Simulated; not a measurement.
Input for the program: R-MP2/aug-cc-pV(T+d)Z on BH5S (SMILES B.S), atoms moved off the minimum. Files ending in .json are basis or fitting sets from the Basis Set Exchange.

Input:
```yaml
crystal:
  periodic: [false, false, false]
  atoms:
    - {symbol: B, position_ang: [-1.22901976, -0.66740713, -0.06441861]}
    - {symbol: H, position_ang: [-1.24703128, -1.19654789, 1.02752268]}
    - {symbol: H, position_ang: [-1.99011107, 0.28598759, -0.15956277]}
    - {symbol: H, position_ang: [-1.09444559, -1.41304274, -1.00760424]}
    - {symbol: S, position_ang: [0.44944840, 0.31472158, 0.09802191]}
    - {symbol: H, position_ang: [1.41005893, -0.65208344, -0.06193949]}
    - {symbol: H, position_ang: [0.71919456, 0.70264737, -1.13075063]}
basis:
  gaussian:
    orbitals: aug-cc-pV_T+d_Z.json
magnetization: {spin_polarized: false}
correlation: {method: mp2, electrons: outside_noble_gas}
scf: {lower_state_search: off}
output: {forces: true}
```

The head of its log:

```
WARN dft: RAYON_NUM_THREADS=2 ignored (pool sized by the plan → 2); use --threads N
Functional definition: HF
these checks for a lower state are left out or cut short: starts, cluster_reference, orbital_swaps, neighbouring_geometries, increment
integrals: 0.40 GiB planned
1197 factors; integrals over basis functions are off by at most 1.5e-3 eV
mean field: 0.57 GiB planned
mean field evaluation 1: about -11565.9690 eV, gradient 2.2e1 eV
mean field evaluation 2: about -11565.9709 eV, gradient 2.2e1 eV
mean field evaluation 4: about -11567.8966 eV, gradient 2.4e0 eV
mean field evaluation 8: about -11567.9276 eV, gradient 1.1e-4 eV
mean field -11567.92760574 eV, -425.1134984879 hartree, gradient 2.7e-6 eV, S^2 0.000000; 0 other end points of the search recorded, 0 dependent functions left out
6 core orbitals not correlated
reference -11567.92760574 eV, -425.1134984879 hartree; 7, 7 occupied and 203, 203 virtual orbitals, 1197 factors
densities: 0.72 GiB planned
```

Task: Predict the final total energy.

Result: -425.4481 hartree.
